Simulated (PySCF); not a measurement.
Species: 3-fluoropyridine, C5H4FN.
Bonds: F1–C2, C2–C3 (aromatic), C3–C4 (aromatic), C4–C5 (aromatic), C5–N6 (aromatic), N6–C7 (aromatic), C2–C7 (aromatic). Hydrogens: H8 on C3; H9 on C4; H10 on C5; H11 on C7.

Method: PBE0-D3(BJ)/def2-SVP geometry optimisation, gas phase in PySCF 2.14.0; density fitting, grid level 2; the optimiser is geomeTRIC in internal coordinates, started from a GFN2-xTB structure.

Step 0: E = -9439.2746 eV
```
atom  x, y, z in Å  |  force x, y, z in eV/Å
F1      2.5696    0.2483    0.0212   -0.670  -0.137  -0.009
C2      1.2394    0.0430    0.0061    0.886   0.264   0.016
C3      0.3753    1.1245    0.0327    0.070  -0.233  -0.008
C4     -0.9829    0.8531    0.0155    0.117  -0.110   0.002
C5     -1.3941   -0.4719   -0.0247   -0.063  -0.003  -0.001
N6     -0.5566   -1.4942   -0.0494   -0.151  -0.374  -0.012
C7      0.7402   -1.2504   -0.0351    0.029   0.127   0.006
H8      0.7610    2.1321    0.0665    0.205   0.417   0.010
H9     -1.7044    1.6546    0.0338   -0.344   0.361   0.010
H10    -2.4438   -0.7314   -0.0368   -0.547   0.004  -0.006
H11     1.4019   -2.1051   -0.0558    0.468  -0.315  -0.008
```

Q: Estimate the geometry and energy of step 1. (The exact step hangs on the optimiser's Hessian estimate; all steps are aligned on step 0, rigid shifts and turns removed.)

A: E = -9439.3067 eV, largest force 0.171 eV/Å
```
atom  x, y, z in Å  |  force x, y, z in eV/Å
F1      2.5592    0.2348    0.0183    0.141   0.042   0.007
C2      1.2479    0.0440    0.0067   -0.157  -0.068  -0.009
C3      0.3794    1.1255    0.0332    0.058   0.073   0.004
C4     -0.9846    0.8511    0.0168   -0.063   0.054   0.000
C5     -1.4038   -0.4785   -0.0253   -0.044  -0.008   0.001
N6     -0.5600   -1.5066   -0.0498    0.011  -0.016   0.001
C7      0.7430   -1.2545   -0.0340    0.040  -0.026  -0.001
H8      0.7739    2.1446    0.0657   -0.016  -0.040  -0.002
H9     -1.7170    1.6626    0.0361    0.031  -0.032  -0.001
H10    -2.4733   -0.7192   -0.0398    0.033  -0.002   0.001
H11     1.4407   -2.1010   -0.0540   -0.036   0.023   0.000
```

The energy changes by -0.0322 eV. The first-order estimate −F·Δx gives -0.0702 eV and the mean of the old and new forces, exact on a quadratic surface, -0.0321 eV. The step makes an angle of 46° with the force vector and moves no atom by more than 0.039 Å.

What follows is the cost of the whole optimisation. Hardware: one thread, Intel Xeon Platinum 8259CL at 2.50 GHz (x86_64), no GPU (shared host). Cost: 44 s of wall time, 0.62 GiB resident at most.
